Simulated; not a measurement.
Born–Oppenheimer molecular dynamics of C3H7ClSi (12 atoms, charge 0, multiplicity 1). It starts from a relaxed structure.

The calculation used RKS r2SCAN/6-31G.

* ensemble: NVT, Nosé–Hoover chain
* time step: 0.25 fs
* steps asked: 250
* set temperature: 300 K
* thermostat: time constant 1 fs, chain length 1
* seed: 800495

First frame:

```xyz
12
Properties=species:S:1:pos:R:3
C -1.442 -0.585 0.428
C -0.222 0.316 0.386
Si 1.605 -0.310 0.241
C 0.431 0.592 -0.963
Cl 0.696 2.376 -1.438
H -1.647 -0.914 1.453
H -1.302 -1.482 -0.188
H -2.329 -0.053 0.053
H -0.291 1.199 1.024
H 2.676 0.495 0.891
H 1.880 -1.755 -0.029
H 0.023 0.066 -1.825
```

Q: What does the run give?

A: All steps were run.

```json
{
 "steps done": "250",
 "time covered": "62.5 fs",
 "mean temperature over the second half": "301 K",
 "spread of the potential energy over the second half": "13.5 meV per atom",
 "mean potential energy of the second half above the start": "40.5 meV per atom"
}
```

The conserved energy stayed within 0.11 meV per atom of its start (net change 0.048 meV per atom), so the integration is sound. A run of 0.062 ps of so small a system gives no equilibrium averages. Limits of this set-up: no polarisation functions.

Q: What happens to the structure?

A: The same pairs are bonded in the first frame and the last. Pairs count as bonded within 1.25 times the sum of covalent radii (0.12 Å more for H–H). Another seed would give other details.

Q: How do temperature and energy run in time?

A: 
```json
{"time (fs)": "0", "T (K)": "300", "potential energy less start (eV)": "0.000", "conserved less start (meV/atom)": "0.00"}
{"time (fs)": "3", "T (K)": "317", "potential energy less start (eV)": "0.177", "conserved less start (meV/atom)": "0.05"}
{"time (fs)": "6", "T (K)": "218", "potential energy less start (eV)": "0.288", "conserved less start (meV/atom)": "0.02"}
{"time (fs)": "9", "T (K)": "431", "potential energy less start (eV)": "0.540", "conserved less start (meV/atom)": "0.08"}
{"time (fs)": "12", "T (K)": "256", "potential energy less start (eV)": "0.468", "conserved less start (meV/atom)": "0.02"}
{"time (fs)": "15", "T (K)": "299", "potential energy less start (eV)": "0.534", "conserved less start (meV/atom)": "0.07"}
{"time (fs)": "18", "T (K)": "280", "potential energy less start (eV)": "0.408", "conserved less start (meV/atom)": "0.02"}
{"time (fs)": "21", "T (K)": "392", "potential energy less start (eV)": "0.441", "conserved less start (meV/atom)": "0.06"}
{"time (fs)": "24", "T (K)": "213", "potential energy less start (eV)": "0.386", "conserved less start (meV/atom)": "0.02"}
{"time (fs)": "27", "T (K)": "290", "potential energy less start (eV)": "0.409", "conserved less start (meV/atom)": "0.05"}
{"time (fs)": "30", "T (K)": "343", "potential energy less start (eV)": "0.302", "conserved less start (meV/atom)": "0.01"}
{"time (fs)": "33", "T (K)": "319", "potential energy less start (eV)": "0.352", "conserved less start (meV/atom)": "0.04"}
{"time (fs)": "36", "T (K)": "223", "potential energy less start (eV)": "0.359", "conserved less start (meV/atom)": "0.03"}
{"time (fs)": "39", "T (K)": "306", "potential energy less start (eV)": "0.450", "conserved less start (meV/atom)": "0.03"}
{"time (fs)": "42", "T (K)": "357", "potential energy less start (eV)": "0.598", "conserved less start (meV/atom)": "0.05"}
{"time (fs)": "45", "T (K)": "249", "potential energy less start (eV)": "0.719", "conserved less start (meV/atom)": "0.05"}
{"time (fs)": "48", "T (K)": "315", "potential energy less start (eV)": "0.789", "conserved less start (meV/atom)": "0.09"}
{"time (fs)": "51", "T (K)": "296", "potential energy less start (eV)": "0.561", "conserved less start (meV/atom)": "0.06"}
{"time (fs)": "54", "T (K)": "287", "potential energy less start (eV)": "0.422", "conserved less start (meV/atom)": "0.04"}
{"time (fs)": "57", "T (K)": "289", "potential energy less start (eV)": "0.341", "conserved less start (meV/atom)": "0.03"}
{"time (fs)": "60", "T (K)": "337", "potential energy less start (eV)": "0.328", "conserved less start (meV/atom)": "0.05"}
```

Run time: 25 min on 2 threads of Arm Neoverse N1, on a shared host, peak memory 0.15 GiB.
